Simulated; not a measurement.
Start from `CO[SiH3]` and change one atom or group to get `CO[SiH2]OC`.

PBE0-D4/def2-TZVP geometries, multiplicity 1. Each molecule was computed in one conformer, which needn't be the lowest.

```csv
property,`CO[SiH3]`
LUMO energy (B3LYP/def2-TZVPP) / eV,0.06
size of the dipole moment (ωB97M-V/def2-TZVPP) / D,1.12
zero-point energy (PBE0-D4/def2-TZVP) / kJ/mol,176.1
LUMO energy (PBE0/def2-TZVPP) / eV,0.29
HOMO energy (ωB97M-V/def2-TZVPP) / eV,-10.56
HOMO–LUMO gap (PBE/def2-TZVPP) / eV,6.08
```

**Question.** What does the change do to each property? (Estimate.)

**Answer.** The calculation gave: 
```json
{"property": "LUMO energy (B3LYP/def2-TZVPP) / eV", "`CO[SiH2]OC`": "0.65", "shift": "0.59"}
{"property": "size of the dipole moment (ωB97M-V/def2-TZVPP) / D", "`CO[SiH2]OC`": "1.11", "shift": "-0.01"}
{"property": "zero-point energy (PBE0-D4/def2-TZVP) / kJ/mol", "`CO[SiH2]OC`": "269.1", "shift": "93.0"}
{"property": "LUMO energy (PBE0/def2-TZVPP) / eV", "`CO[SiH2]OC`": "0.93", "shift": "0.64"}
{"property": "HOMO energy (ωB97M-V/def2-TZVPP) / eV", "`CO[SiH2]OC`": "-10.67", "shift": "-0.11"}
{"property": "HOMO–LUMO gap (PBE/def2-TZVPP) / eV", "`CO[SiH2]OC`": "6.75", "shift": "0.67"}
```

With PBE0 the HOMO falls by 0.06 eV and the LUMO rises by 0.64 eV, so the gap widens by about 0.70 eV. PBE moves the HOMO by -0.02 eV and ωB97M-V by -0.11 eV. The zero-point energy changes by 93.0 kJ/mol with +12 modes. Dipoles are sizes alone; their direction can turn.

B3LYP here is the variant with VWN-RPA as its local correlation; programs differ in this.

Positive LUMOs are unbound, so they and the gaps depend on the basis.

Wall times of runs on species here (9 to 13 atoms): PBE0-D4/def2-TZVPP single point (2 runs), 2.6 to 3.3 s each; B97M-V/def2-TZVPP single point (2 runs), 8.5 s each; wB97M-V/def2-TZVPP single point (2 runs), 10 to 11 s each; PBE0-D4/def2-TZVP relaxation (2 runs), 15 to 53 s each; PBE0-D4/def2-TZVP vibrational analysis (2 runs), 80 s to 3.4 min each. They ran on 2 to 4 threads of Intel Xeon Platinum 8259CL (where recorded). Some hosts were shared with other jobs. The program was a development build.
